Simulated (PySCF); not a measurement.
Isomers of C6H10F2SSi, mass 180.024 u with the commonest isotopes. Method used: PBE0/pcSseg-1 in PySCF (dipole) on a GFN2-xTB geometry, gas phase. One conformer each, none proved a minimum here; rigid rotors.

Question: Order these by rotational constant C, largest first.
A. `[CH3:1][S:2][Si@@H:3]1[CH2:4][CH2:5][CH:6]=[C:7]([F:8])[C@H:9]1[F:10]` with C1–S2–Si3–C4 -177°, S2–Si3–C4–C5 -139°, Si3–C4–C5–C6 58°, C4–C5–C6–C7 -56°, C6–C7–C9–F10 -74°
B. `[F:1][CH2:2][C@:3]1([SiH2:4][F:5])[CH2:6][CH2:7][C:8](=[S:9])[CH2:10]1` with F1–C2–C3–Si4 53°, C2–C3–Si4–F5 177°, C2–C3–C6–C7 -80°, C3–C6–C7–C8 -23°, C6–C7–C8–S9 -179°, C7–C8–C10–C3 20°
C. `[CH3:1][S:2][Si@@H:3]1[CH2:4][CH2:5][CH:6]=[C:7]([F:8])[C@@H:9]1[F:10]` with C1–S2–Si3–C4 -67°, S2–Si3–C4–C5 -116°, Si3–C4–C5–C6 -50°, C4–C5–C6–C7 58°, C6–C7–C9–F10 67°
D. `[CH:1]#[C:2][C@H:3]([CH2:4][S:5][CH2:6][CH3:7])[SiH:8]([F:9])[F:10]` with C2–C3–C4–S5 -72°, C3–C4–S5–C6 -118°, C4–S5–C6–C7 -76°, C2–C3–Si8–F9 174°
E. `[CH3:1][C:2]#[C:3][C@@H:4]([F:5])[C@H:6]([F:7])[SiH2:8][S:9][CH3:10]` with C3–C4–C6–F7 -42°, C4–C6–Si8–S9 -64°, C6–Si8–S9–C10 -177°

Answer: A (604.7 MHz), C (542.4 MHz), B (511.4 MHz), D (495.4 MHz), E (372.8 MHz).

Question: Order these by rotational constant A, smallest first.
A. `[F:1][CH2:2][C@:3]1([SiH2:4][F:5])[CH2:6][CH2:7][C:8](=[S:9])[CH2:10]1` with F1–C2–C3–Si4 53°, C2–C3–Si4–F5 177°, C2–C3–C6–C7 -80°, C3–C6–C7–C8 -23°, C6–C7–C8–S9 -179°, C7–C8–C10–C3 20°
B. `[CH:1]#[C:2][C@H:3]([CH2:4][S:5][CH2:6][CH3:7])[SiH:8]([F:9])[F:10]` with C2–C3–C4–S5 -72°, C3–C4–S5–C6 -118°, C4–S5–C6–C7 -76°, C2–C3–Si8–F9 174°
C. `[CH3:1][S:2][Si@@H:3]1[CH2:4][CH2:5][CH:6]=[C:7]([F:8])[C@H:9]1[F:10]` with C1–S2–Si3–C4 -177°, S2–Si3–C4–C5 -139°, Si3–C4–C5–C6 58°, C4–C5–C6–C7 -56°, C6–C7–C9–F10 -74°
D. `[CH3:1][S:2][Si@@H:3]1[CH2:4][CH2:5][CH:6]=[C:7]([F:8])[C@@H:9]1[F:10]` with C1–S2–Si3–C4 -67°, S2–Si3–C4–C5 -116°, Si3–C4–C5–C6 -50°, C4–C5–C6–C7 58°, C6–C7–C9–F10 67°
E. `[CH3:1][C:2]#[C:3][C@@H:4]([F:5])[C@H:6]([F:7])[SiH2:8][S:9][CH3:10]` with C3–C4–C6–F7 -42°, C4–C6–Si8–S9 -64°, C6–Si8–S9–C10 -177°

Answer: B (1263 MHz), C (1329 MHz), A (1444 MHz), D (1767 MHz), E (2428 MHz).

Question: Order these by out-of-plane moment Σ m c² = (Ia + Ib − Ic)/2, smallest first.
A. `[CH3:1][C:2]#[C:3][C@@H:4]([F:5])[C@H:6]([F:7])[SiH2:8][S:9][CH3:10]` with C3–C4–C6–F7 -42°, C4–C6–Si8–S9 -64°, C6–Si8–S9–C10 -177°
B. `[CH3:1][S:2][Si@@H:3]1[CH2:4][CH2:5][CH:6]=[C:7]([F:8])[C@H:9]1[F:10]` with C1–S2–Si3–C4 -177°, S2–Si3–C4–C5 -139°, Si3–C4–C5–C6 58°, C4–C5–C6–C7 -56°, C6–C7–C9–F10 -74°
C. `[CH3:1][S:2][Si@@H:3]1[CH2:4][CH2:5][CH:6]=[C:7]([F:8])[C@@H:9]1[F:10]` with C1–S2–Si3–C4 -67°, S2–Si3–C4–C5 -116°, Si3–C4–C5–C6 -50°, C4–C5–C6–C7 58°, C6–C7–C9–F10 67°
D. `[CH:1]#[C:2][C@H:3]([CH2:4][S:5][CH2:6][CH3:7])[SiH:8]([F:9])[F:10]` with C2–C3–C4–S5 -72°, C3–C4–S5–C6 -118°, C4–S5–C6–C7 -76°, C2–C3–Si8–F9 174°
E. `[F:1][CH2:2][C@:3]1([SiH2:4][F:5])[CH2:6][CH2:7][C:8](=[S:9])[CH2:10]1` with F1–C2–C3–Si4 53°, C2–C3–Si4–F5 177°, C2–C3–C6–C7 -80°, C3–C6–C7–C8 -23°, C6–C7–C8–S9 -179°, C7–C8–C10–C3 20°

Answer: D (57.77 u·Å²), A (62.47 u·Å²), C (92.06 u·Å²), E (93.89 u·Å²), B (141.38 u·Å²).

```tsv
SMILES	point group	Ia (u·Å²)	Ib (u·Å²)	Ic (u·Å²)	κ	μa (D)	μb (D)	μc (D)
CC#C[C@@H](F)[C@H](F)[SiH2]SC	C1	208.11	1272.31	1355.49	-0.98	0.21	0.09	1.12
FC[C@]1([SiH2]F)CCC(=S)C1	C1	350.01	825.92	988.14	-0.78	1.27	0.92	0.07
CS[Si@@H]1CCC=C(F)[C@H]1F	C1	380.17	738.38	835.79	-0.78	0.99	1.07	0.37
C#C[C@H](CSCC)[SiH](F)F	C1	400.03	735.69	1020.17	-0.50	1.85	0.60	0.66
CS[Si@@H]1CCC=C(F)[C@@H]1F	C1	286.07	829.79	931.74	-0.89	1.31	2.92	1.28
```

Time and hardware: 5 timed runs behind this (PBE0/pcSseg-1 NMR shielding; inputs of 20 atoms) needed 95 s to 2.3 min of wall time each (median 2 min), on one thread of Arm Neoverse N1. The hosts were shared with other jobs.
